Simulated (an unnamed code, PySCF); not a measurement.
Complex: HI (SMILES I) (first 2 atoms) with Si2H6 (SMILES [SiH3][SiH3]); geometry from B3LYP-D3(BJ)/def2-TZVP, rigid monomers moved along the line of their centres of mass till H2···Si3 is 4.29 Å.
(charge 0, multiplicity 1):
```xyz
10

I     -0.612    -0.355    -0.570
H      0.324    -0.252     0.743
Si    -0.303     0.129     4.969
Si     0.191     0.313     7.253
H     -1.122    -1.076     4.700
H      0.956     0.016     4.187
H     -1.036     1.325     4.490
H     -1.061     0.431     8.038
H      1.026     1.513     7.501
H      0.931    -0.887     7.714
```

Counterpoise-corrected where a basis set is named; no monomer relaxation.

Correlated levels freeze the cores. Filled d and f shells under p-block atoms count as core. CBS(a, b) extrapolates the correlation energy as X⁻³ and adds the Hartree–Fock energy of set b.

Run with the unnamed code (Gaussian basis) for Hartree–Fock, density functionals and correlated methods; PySCF for the dispersion terms.  In def2 rows elements past Kr take small-core potentials, without spin–orbit coupling.

PBE/def2-TZVPPD gives -0.19 kcal/mol for the interaction energy.

Problem. Predict the shift from PBE, with its sign, for: PBE-D3(BJ)/def2-TZVPPD, r2SCAN/def2-TZVPPD, B3LYP/def2-TZVPPD, wB97M-V/def2-TZVPPD, MP2/CBS(def2-SVPD, def2-TZVPPD), MP2/CBS(def2-SVPD, def2-TZVPPD) + ΔCCSD(T)/def2-SVPD.

Solution. PBE-D3(BJ)/def2-TZVPPD -0.32; r2SCAN/def2-TZVPPD 0.04; B3LYP/def2-TZVPPD 0.26; wB97M-V/def2-TZVPPD -0.15; MP2/CBS(def2-SVPD, def2-TZVPPD) -0.20; MP2/CBS(def2-SVPD, def2-TZVPPD) + ΔCCSD(T)/def2-SVPD -0.18 kcal/mol. 2 of 6 lie above PBE; the widest gap is to PBE-D3(BJ)/def2-TZVPPD.

The unnamed code is a quantum-chemistry and plane-wave program.
